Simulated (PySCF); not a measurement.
## Ra: excitation energy

Ra [Rn] 7s2 (1S) → Ra [Rn] 6d1 7s1 (3D), as a difference of total energies. All numbers are calculated (PySCF 2.14, scalar relativity by spin-free X2C-1e, in aug-cc-pwCVTZ-X2C). Correlated levels: valence: [Rn] frozen. The calculations carry no spin-orbit coupling.

```csv
method,excitation energy (cm⁻¹)
UHF,11042
MP2 (valence),13784
SCS-MP2 (valence),15005
CCSD (valence),14323
```

Errors of the correlated levels include the incompleteness of this basis and the frozen core.

With two correlated electrons CCSD is exact in that space.

Q: Which method comes closest to the reference value, and which is furthest?

A: The reference is 14271 cm⁻¹ (measured; NIST levels, between the centres of gravity of the two terms). Closest: CCSD (valence) (error 52.085 cm⁻¹); furthest: UHF (error -3229.1 cm⁻¹).
